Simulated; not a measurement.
Task: These are the eigenvalues of the occupied orbitals of an atom or ion with whole-number occupations (eV). All-electron calculation, Dirac Kohn-Sham, PBE, spin-unpolarised, spherical densities, point nucleus. Program: a radial shooting solver on a logarithmic mesh with Libxc functionals.

| orbital | eigenvalue |
|---|---|
| 1s1/2 | -161823.5 |
| 2s1/2 | -31889.87 |
| 2p1/2 | -30841.39 |
| 2p3/2 | -23247.86 |
| 3s1/2 | -8381.387 |
| 3p1/2 | -7912.307 |
| 3p3/2 | -6102.746 |
| 3d3/2 | -5415.258 |
| 3d5/2 | -5083.468 |
| 4s1/2 | -2303.943 |
| 4p1/2 | -2086.228 |
| 4p3/2 | -1584.338 |
| 4d3/2 | -1256.758 |
| 4d5/2 | -1170.889 |
| 4f5/2 | -739.4850 |
| 4f7/2 | -714.9648 |
| 5s1/2 | -558.6379 |
| 5p1/2 | -466.6895 |
| 5p3/2 | -331.0931 |
| 5d3/2 | -200.5641 |
| 5d5/2 | -180.8894 |
| 6s1/2 | -92.4675 |
| 6p1/2 | -63.4758 |
| 6p3/2 | -40.6267 |
| 5f5/2 | -33.6157 |
| 5f7/2 | -30.2836 |
| 7s1/2 | -13.4175 |
| 6d3/2 | -11.4443 |
| 6d5/2 | -10.1012 |

Which element is it, and in what charge state? The configuration may be excited. Open shells, if any, are shared by 2j + 1.

Result: Z = 105, dubnium, charge +1: Db+ in [Rn] 5f14 6d2 7s2. The list shows which subshells hold electrons but not how many an open one holds; the 1s level, -5946.9 hartree, gives Z - s = 109.1 by -(Z - s)^2/2, which with screening and relativity narrows Z to a few neighbours, and the depths of the outer levels then fix element, charge and occupations together.

Timing: the run behind this took 0.28 s of wall time on one thread (processor not recorded).
